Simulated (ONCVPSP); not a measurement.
# Np (Z = 93): variants of one ONCV potential

Base potential:

Np (Z = 93), optimised norm-conserving Vanderbilt (ONCV), made with ONCVPSP 4.0.1 (LDA (Perdew-Zunger), fully relativistic). Core [Xe] 4f14, reference 5d10 5f4 6s2 6p6 6d1 7s1 7p1. Waves: 6s+7s: rc 2.45 bohr, ncon 4, nbas 7, qcut 5 1/bohr, 2 projectors; 6p+7p: rc 2.70 bohr, ncon 4, nbas 7, qcut 6.2 1/bohr, 3 projectors, debl 2.4 Ha; 5d+6d: rc 1.10 bohr, ncon 4, nbas 8, qcut 14.4 1/bohr, 2 projectors; 5f: rc 1.80 bohr, ncon 4, nbas 8, qcut 9.3 1/bohr, 2 projectors, debl 1.4 Ha. Local part: polynomial inside 0.90 bohr (lpopt 3, dvloc0 0 Ha). Core correction: Teter function fitted to the true core (icmod 2), fcfact 0.2.

Open shells are filled in proportion to 2j + 1.

Cutoffs, loose and tight: the cutoffs (Ha) at which the residual kinetic energy of the hardest occupied pseudo-wave falls to 1 and 0.1 mHa per electron. They do not see the model core or the augmentation charge, which bear on the density cutoff. Test errors are all-electron minus pseudo excitation energies from the reference, over the configurations 5d10 5f4 6s2 6p6 6d1 7s2 7p0; 5d10 5f4 6s2 6p6 6d1 7s1 7p0; 5d10 5f4 6s2 6p6 6d1 7s0 7p0; 5d10 5f4 6s2 6p6 6d1.5 7s1.5 7p0. A dash means not determined; rows that change the core or the reference have their own tests.

A true bound ghost makes a file unfit for plane-wave use even where its test errors are small: the radial tests pick states by their node count and pass the ghost by.

| change | outcome | cutoff, loose | cutoff, tight | bound ghosts | GHOST(+) flags above zero | largest test error (meV) |
| --- | --- | --- | --- | --- | --- | --- |
| base | generated | 62 Ha | 78 Ha | s, p3/2, p1/2 | f7/2 | -0.7 |
| all radii but the core radius scaled by about 0.79 (s 1.94, p 2.14, d 0.88, f 1.42 bohr); local potential polynomial inside 0.72 bohr (lpopt 3, dvloc0 0 Ha) | generated | 80 Ha | 122 Ha | s, p3/2, p1/2 | s, f7/2, f5/2 | -0.6 |
| all radii but the core radius scaled by about 0.87 (s 2.14, p 2.36, d 0.96, f 1.58 bohr); local potential polynomial inside 0.78 bohr (lpopt 3, dvloc0 0 Ha) | generated | 76 Ha | 91 Ha | s, p3/2, p1/2 | s, f5/2 | -0.6 |
| all radii but the core radius scaled by about 0.93 (s 2.30, p 2.52, d 1.02, f 1.68 bohr); local potential polynomial inside 0.84 bohr (lpopt 3, dvloc0 0 Ha) | generated | 72 Ha | 86 Ha | s, p3/2, p1/2 | f5/2 | -0.7 |
| all radii but the core radius scaled by about 1.07 (s 2.62, p 2.90, d 1.18, f 1.94 bohr); local potential polynomial inside 0.96 bohr (lpopt 3, dvloc0 0 Ha) | generated | 47 Ha | 67 Ha | s, p3/2, f7/2, f5/2 | p1/2 | -0.7 |
| all radii but the core radius scaled by about 1.16 (s 2.84, p 3.14, d 1.28, f 2.10 bohr); local potential polynomial inside 1.04 bohr (lpopt 3, dvloc0 0 Ha) | generated | 52 Ha | 61 Ha | s | p3/2, p1/2 | -0.6 |
| all radii but the core radius scaled by about 1.32 (s 3.24, p 3.58, d 1.46, f 2.38 bohr); local potential polynomial inside 1.20 bohr (lpopt 3, dvloc0 0 Ha) | generated | 44 Ha | 69 Ha | s | p3/2, p1/2 | -1.8 |

What comes out with this change to the base: all radii but the core radius scaled by about 1.24 (s 3.04, p 3.36, d 1.36, f 2.24 bohr); local potential polynomial inside 1.12 bohr (lpopt 3, dvloc0 0 Ha)?

outcome: generated; cutoff, loose: 51 Ha; cutoff, tight: 60 Ha; bound ghosts: s; GHOST(+) flags above zero: p3/2, p1/2; largest test error (meV): -1.1.

Reading the sweep of the scale of all radii but the core radius (base = 1) (base included, trends over the rows without a ghost): Bound ghosts are found at 0.79, 0.87, 0.93, 1, 1.07, 1.16, 1.24, 1.32. Every judged row has one, so this setting neither creates nor removes them.

Run times: 8 timed runs behind this needed 12 to 17 s of wall time each (median 15 s), on one thread (processor not recorded).
